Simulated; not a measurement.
Molecule: C2Si, charge 0, multiplicity 1. 
Structure (B3LYP-D3(BJ)/def2-TZVP minimum search):
SMILES: [C]1[C][Si]1
```xyz
3

Si    -0.0008    -0.0239    -0.7996
C      0.6312     0.0263     0.9323
C     -0.6292     0.0295     0.9335
```

Wanted: vertical electron affinity (to the doublet state of charge -1; a negative value means that the extra electron is unbound and the number depends on the basis; each state is the SCF solution reached for its spin; for the singlet the Hartree-Fock reference is unstable and T1 is 0.021), in eV. Cores are frozen in MP2, double hybrids, RPA and coupled cluster. Open shells: UHF or UKS. Spin-orbit coupling is left out. Non-relativistic. Rows without aug- sets lack part of the diffuse shells that anions need, so they hang on the basis. CBS(X,Y): correlation extrapolated as X^-3; Hartree-Fock from the larger set. [CCSD(T)-MP2]/basis is that difference in the basis named.

| level | program | vertical electron affinity (eV) |
|---|---|---|
| HF/aug-cc-pV(D+d)Z | unnamed code | 0.73 |
| HF/aug-cc-pV(T+d)Z | unnamed code | 0.71 |
| HF/aug-cc-pV(Q+d)Z | unnamed code | 0.71 |
| PBE/def2-TZVPD | unnamed code | 1.27 |
| B3LYP/def2-TZVPD | unnamed code | 1.26 |
| PBE0/def2-TZVPD | unnamed code | 1.32 |
| BHLYP/def2-TZVPD | unnamed code | 1.16 |

Predict the RI-MP2/CBS(aug-cc-pV(T+d)Z,aug-cc-pV(Q+d)Z)+[CCSD(T)-MP2]/aug-cc-pV(T+d)Z result.

1.15 eV, so BHLYP/def2-TZVPD differs from it by 0.01 eV.
